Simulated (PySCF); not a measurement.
Isomers of C2H4BN. All species are isolated molecules in the gas phase. One relaxed conformer stands for each flexible species; it need not be the lowest. Strings in code marks are SMILES.

The numbers are results of CAM-B3LYP-D3(BJ)/def2-TZVP run with PySCF, not measurements. Excitations are Tamm–Dancoff values on a coarser integration grid. The basis has no diffuse functions, so Rydberg states are missing or too high.

```tsv
species	T1 excitation (TDA) (eV)	S1–T1 gap (TDA) (eV)	LUMO (eV)	S1 oscillator strength
`BN=C=C`	3.74	[?]	-0.17	0.000
`[H]/N=C\C=B`	2.62	0.38	-1.04	0.000
`N#CBC`	[?]	0.43	[?]	[?]
`NC1=CB1`	5.36	1.28	–	0.001
`CB=C=N`	0.15	0.61	[?]	0.000
`[H]/N=C\B=C`	2.98	0.38	-0.44	[?]
`C=CB=N`	4.01	2.14	–	0.000
`BC#CN`	3.74	0.96	-0.11	0.000
`[H]/B=C/N=C`	2.27	[?]	-0.72	0.000
`BNC#C`	4.80	[?]	–	[?]
`B=NC=C`	3.71	[?]	–	0.000
```

Problem. Fill in the missing entries.

Solution. 
- `BN=C=C`, S1–T1 gap (TDA) (eV): 0.90
- `N#CBC`, T1 excitation (TDA) (eV): 4.64
- `N#CBC`, LUMO (eV): -1.53
- `N#CBC`, S1 oscillator strength: 0.000
- `CB=C=N`, LUMO (eV): -1.55
- `[H]/N=C\B=C`, S1 oscillator strength: 0.000
- `[H]/B=C/N=C`, S1–T1 gap (TDA) (eV): 0.42
- `BNC#C`, S1–T1 gap (TDA) (eV): 1.30
- `BNC#C`, S1 oscillator strength: 0.217
- `B=NC=C`, S1–T1 gap (TDA) (eV): 2.25
